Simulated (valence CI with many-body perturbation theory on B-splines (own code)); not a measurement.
**Energy levels of Mt XXXVII**

Calculated by valence CI with perturbative core correlation (CI+MBPT): five valence electrons over a frozen Dirac-Fock core [Xe] 4f14, radial functions for each j: 7 s, 7 p, 8 d, 6 f, 4 g, 1 h, with the one-electron correlation potential Σ1, the two-electron term Σ2, the three-electron term Σ3, Breit, model QED; selected CI, second order for the rest, scaled by the run's own slope (own B-spline code, finite nucleus).

The last digits are not significant, and no measured levels were compared; by estimate large intervals hold to a few tenths of a per cent, small ones and those within an open d or f shell to about a per cent. Among the levels kept, up to 280 cm⁻¹ of a level comes from second order outside the variational space, and about a tenth of that is noise between levels of different J, which matters for small intervals. Only levels of the ground parity were solved; by the run's estimate the other parity begins above the list, which can be wrong where configurations are misplaced.

Levels 1 to 34 of 34, with energies above the lowest level, (5d3/2^4 5d5/2) J=5/2. "Leading %" is the weight of the configuration and term that name the level; weights of strongly mixed levels are sums over their largest components and can fall short, so below about 35 % the name and the second component can differ from the true leading terms, or belong to a minority configuration. In the jj column 3d3/2^4 stands for four electrons in 3d with j = 3/2. Lifetimes count E1, E2, E3, M1 and M2 decay at the calculated energies, and are blank where another channel may lead or the interval is too uncertain; long ones can be off by a factor of two.

| No. | Configuration | Term | J | E (cm⁻¹) | Leading % | Lifetime | g | Leading jj |
| --- | --- | --- | --- | --- | --- | --- | --- | --- |
| 1 | 5d5 | 2D | 5/2 | 0 | 27 |  | 1.248 | 5d3/2^4 5d5/2 (98 %) |
| 2 | 5d5 | 6S | 5/2 | 233090 | 31 | 2.59 μs | 1.333 | 5d3/2^3 5d5/2^2 (98 %) |
| 3 | 5d5 | 4G | 7/2 | 261580 | 30 | 5.60 μs | 1.176 | 5d3/2^3 5d5/2^2 (99 %) |
| 4 | 5d5 | 4D | 3/2 | 265470 | 38 | 2.72 μs | 1.131 | 5d3/2^3 5d5/2^2 (99 %) |
| 5 | 5d5 | 2H | 11/2 | 268900 | 46 |  | 1.099 | 5d3/2^3 5d5/2^2 (99 %) |
| 6 | 5d5 | 2G | 9/2 | 279800 | 36 | 1.72 ms | 1.135 | 5d3/2^3 5d5/2^2 (99 %) |
| 7 | 5d5 | 2D | 5/2 | 288260 | 39 | 126 μs | 1.125 | 5d3/2^3 5d5/2^2 (98 %) |
| 8 | 5d5 | 2S | 1/2 | 297970 | 35 | 481 μs | 1.728 | 5d3/2^3 5d5/2^2 (97 %) |
| 9 | 5d5 | 2F | 7/2 | 298360 | 40 | 155 μs | 1.062 | 5d3/2^3 5d5/2^2 (99 %) |
| 10 | 5d5 | 2D | 3/2 | 342410 | 65 | 34.6 μs | 0.808 | 5d3/2^3 5d5/2^2 (97 %) |
| 11 | 5d5 | 6S | 5/2 | 491680 | 39 | 1.34 μs | 1.344 | 5d3/2^2 5d5/2^3 (97 %) |
| 12 | 5d5 | 4D | 7/2 | 514380 | 52 | 2.31 μs | 1.215 | 5d3/2^2 5d5/2^3 (99 %) |
| 13 | 5d5 | 4G | 11/2 | 519150 | 51 | 3.45 μs | 1.098 | 5d3/2^2 5d5/2^3 (99 %) |
| 14 | 5d5 | 4G | 9/2 | 522170 | 65 | 3.45 μs | 1.148 | 5d3/2^2 5d5/2^3 (99 %) |
| 15 | 5d5 | 4D | 1/2 | 530200 | 79 | 1.85 μs | 0.427 | 5d3/2^2 5d5/2^3 (99 %) |
| 16 | 5d5 | 2I | 13/2 | 534770 | 100 | 17.2 μs | 1.073 | 5d3/2^2 5d5/2^3 (100 %) |
| 17 | 5d5 | 4P | 3/2 | 536510 | 54 | 1.42 μs | 1.164 | 5d3/2^2 5d5/2^3 (99 %) |
| 18 | 5d5 | 2F | 5/2 | 538170 | 42 | 2.49 μs | 1.020 | 5d3/2^2 5d5/2^3 (99 %) |
| 19 | 5d5 | 2H | 9/2 | 554430 | 52 | 2.22 μs | 1.109 | 5d3/2^2 5d5/2^3 (100 %) |
| 20 | 5d5 | 2G | 7/2 | 558650 | 61 | 6.98 μs | 0.989 | 5d3/2^2 5d5/2^3 (99 %) |
| 21 | 5d5 | 4F | 5/2 | 561330 | 66 | 2.05 μs | 1.057 | 5d3/2^2 5d5/2^3 (99 %) |
| 22 | 5d5 | 2D | 3/2 | 561800 | 82 | 5.23 μs | 0.870 | 5d3/2^2 5d5/2^3 (96 %) |
| 23 | 5d5 | 4P | 1/2 | 576650 | 50 | 2.92 μs | 1.745 | 5d3/2^2 5d5/2^3 (94 %) |
| 24 | 5d5 | 2G | 7/2 | 579930 | 49 | 4.17 μs | 1.034 | 5d3/2^2 5d5/2^3 (98 %) |
| 25 | 5d5 | 2G | 9/2 | 600330 | 81 | 7.67 μs | 1.106 | 5d3/2^2 5d5/2^3 (99 %) |
| 26 | 5d5 | 2P | 3/2 | 631820 | 74 | 7.17 μs | 1.185 | 5d3/2^2 5d5/2^3 (98 %) |
| 27 | 5d5 | 2D | 5/2 | 644300 | 82 | 4.55 μs | 1.182 | 5d3/2^2 5d5/2^3 (98 %) |
| 28 | 5d5 | 4P | 5/2 | 779270 | 33 | 914 ns | 1.263 | 5d3/2 5d5/2^4 (98 %) |
| 29 | 5d5 | 2F | 7/2 | 802930 | 28 | 1.32 μs | 1.187 | 5d3/2 5d5/2^4 (99 %) |
| 30 | 5d5 | 4D | 3/2 | 808150 | 32 | 1.07 μs | 1.029 | 5d3/2 5d5/2^4 (99 %) |
| 31 | 5d5 | 2H | 11/2 | 810530 | 53 | 1.71 μs | 1.079 | 5d3/2 5d5/2^4 (99 %) |
| 32 | 5d5 | 2G | 9/2 | 823710 | 48 | 1.85 μs | 1.121 | 5d3/2 5d5/2^4 (99 %) |
| 33 | 5d5 | 2D | 5/2 | 834030 | 56 | 1.70 μs | 1.114 | 5d3/2 5d5/2^4 (98 %) |
| 34 | 5d5 | 2G | 7/2 | 841460 | 48 | 1.83 μs | 1.027 | 5d3/2 5d5/2^4 (99 %) |

The ionisation energy to 5d4 3P_0 of the next ion comes out as 1235.8 eV (NIST: 1234 ± 5 eV (theoretical)). All 34 levels together are meant to be complete up to 843030 cm⁻¹.

Timing: the calculation behind this took 2.9 min (wall time) on one thread of Arm Neoverse V1. The host was shared with other jobs, which can slow a run.
